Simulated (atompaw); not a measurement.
**PBEsol PAW (atompaw) dataset for tellurium, scalar-relativistic all-electron reference.**

tellurium (Te), PAW, made with atompaw 4.2.0.5 (PBEsol, scalar-relativistic). Core [Kr] 4d10, reference 5s2 5p4. Waves: 5s (bound): rc 1.85 bohr; 5s channel at 0.2 Ry: rc 1.85 bohr; 5p (bound): rc 1.85 bohr; 5p channel at 0.4 Ry: rc 0.90 bohr; 5d channel at 0.2 Ry: rc 1.80 bohr; 5d channel at 1.9 Ry: rc 1.80 bohr. Local part: vpsmatchnc scheme with l = 3 at 0 Ry, radius 1.25 bohr. Core correction: smooth core density matched at 1.10 bohr. Augmentation charge: besselshape compensation charge, radius 1.35 bohr; PAW radius 1.85 bohr; waves and projectors: custom polynom vanderbiltortho.

All-electron outer shells of the reference configuration (PBEsol, scalar-relativistic, ld1.x):

```tsv
shell	level (eV)	outermost node (bohr)	outermost maximum (bohr)
4p	-114.23	0.38	0.74
4d	-41.59	0.36	0.81
5s	-15.15	0.91	1.80
5p	-5.97	1.00	2.17
```

**Question.** Does this generation succeed?

**Answer.** No. atompaw 4.2.0.5 stopped with "atompaw: The overlap operator has at least one negative eigenvalue!": the overlap operator built from these waves and projectors is not positive definite.

Run time: the atompaw run behind this lasted 2.6 s of wall time on one thread (processor not recorded).
